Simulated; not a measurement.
Consider the substitution at a C–C bond: `ClCC=[Se]` + H₂Te → `[Se]=C[TeH]` + `CCl`.

Calculated with an electronic-structure code (gas phase, PBE0-D4/def2-TZVP geometries, no zero-point term in ΔE). CBS: MP2 limit from def2 TZ/QZ plus the TZ coupled-cluster correction, frozen cores. This one scheme is used for every species. Functionals use def2-TZVPP. B3LYP here is the variant with VWN-RPA as its local correlation; programs differ in this. def2 core potentials past Kr. For Se, Te outer-core shells are correlated without core-valence functions, which leaves a few kJ/mol of doubt a bond. Scalar relativity is left out up to krypton. One conformer a species, not always the lowest.

`ClCC=[Se]`:

```xyz
7

Cl   -1.683    0.814    0.849
C    -0.258   -0.224    0.549
C     0.371    0.139   -0.742
Se    2.079    0.436   -0.959
H     0.430   -0.112    1.383
H    -0.629   -1.252    0.510
H    -0.310    0.197   -1.590
```

H₂Te:

```xyz
3

Te    0.016   -0.566   -0.533
H     1.156    0.409    0.168
H    -1.172    0.157    0.365
```

`[Se]=C[TeH]`:

Cartesian coordinates in Å:
```
Se 0.429 2.206 0.483
C 0.184 0.573 -0.112
Te -0.567 -0.989 1.003
H 0.428 0.301 -1.137
H -0.474 -2.092 -0.238
```

`CCl`:

Cartesian coordinates in Å:
```
C 0.073 0.105 0.071
Cl -0.809 -1.170 -0.789
H -0.577 0.972 0.168
H 0.960 0.362 -0.503
H 0.353 -0.268 1.053
```

Q: Is it downhill or uphill in electronic energy at CCSD(T)/CBS, and by how much? (Estimate.)

A: Computed: Downhill: ΔE = -16.4 kJ/mol.

Q: What do these levels give: BLYP-D4, B3LYP-D4, r2SCAN0-D4, CAM-B3LYP-D4, r2SCAN0, CAM-B3LYP? (Best estimate.)

A: The calculation gave: BLYP-D4 -26.5, B3LYP-D4 -19.7, r2SCAN0-D4 -16.3, CAM-B3LYP-D4 -8.3, r2SCAN0 -16.6, CAM-B3LYP -8.2 kJ/mol.

Q: What do rigid-rotor, harmonic-oscillator terms from PBE0-D4/def2-TZVP frequencies (298.15 K, 1 bar) make of the CCSD(T)/CBS value? (Estimate.)

A: the program gave: ΔZPE = +8.5 kJ/mol, ΔH = -8.7 kJ/mol, ΔS = 0 J/(mol·K), ΔG = -8.8 kJ/mol.

Largest T1 diagnostic among the species: 0.015.

Leaving LDA and LC-ωPBE aside and taking each functional with its dispersion term where it has one, the values, not all of them listed here, spread over 19.1 kJ/mol, from BLYP-D4 to ωB97X-V. LDA lies +11.4 kJ/mol from PBE without D4. From PBE to PBE0 (25 % exact exchange), in def2-TZVPP and without D4, ΔE moves by +8.3 kJ/mol.

Wall-clock times of runs on species here (3 to 7 atoms): BLYP-D4/def2-TZVPP single point (4 runs), 0.25 to 2.7 s each; CAM-B3LYP-D4/def2-TZVPP single point (4 runs), 0.35 to 4.7 s each; LC-wPBE/def2-TZVPP single point (2 runs), 2.3 to 3.6 s each; r2SCAN0-D4/def2-TZVPP single point (4 runs), 0.5 to 7 s each; PBE0-D4/def2-TZVP relaxation (4 runs), 1.4 to 42 s each; PBE0-D4/def2-TZVP vibrational analysis (4 runs), 1.5 s to 2.5 min each. They ran on 2 threads of Arm Neoverse V1 or Arm Neoverse V2 (where recorded). Some hosts were shared, so the times are rough. The program was a development build.
